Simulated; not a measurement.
Results of a calculation; reference values are marked as such.
Kinetic energies: the exact non-interacting value of the Kohn-Sham orbitals and orbital-free approximations, as 100 (|E| - |E exact|)/|E exact|, negative where the magnitude is too small. Species: F5+ [He] 2s2; Lr+ [Rn] 5f14 7s2; O5+ [He] 2s1. Code: a radial shooting solver on a logarithmic mesh with Libxc functionals. Model: non-relativistic Kohn-Sham, PBE, spin-polarised, spherical densities, point nucleus. Every spin shell is full or empty, so the densities are truly spherical. Functionals are evaluated on that one density, not self-consistently.

functional	F5+	Lr+	O5+
exact (hartree)	87.8772	33556.7	64.1063
Thomas-Fermi	-10.75	-4.24	-9.93
von Weizsacker	-11.09	-67.50	-6.14
TF + vW/5	+7.03	+2.26	+8.85
APBEK	-0.80	+0.06	+0.26
revAPBEK	-0.04	+0.18	+1.09
Perdew 92	-0.85	-0.62	+0.52
Thakkar	-0.65	-0.84	+0.51
Ernzerhof	+1.07	-0.45	+3.30

Time and hardware: 3 timed runs behind this took 0.09 to 0.4 s of wall time each, on one thread (processor not recorded).
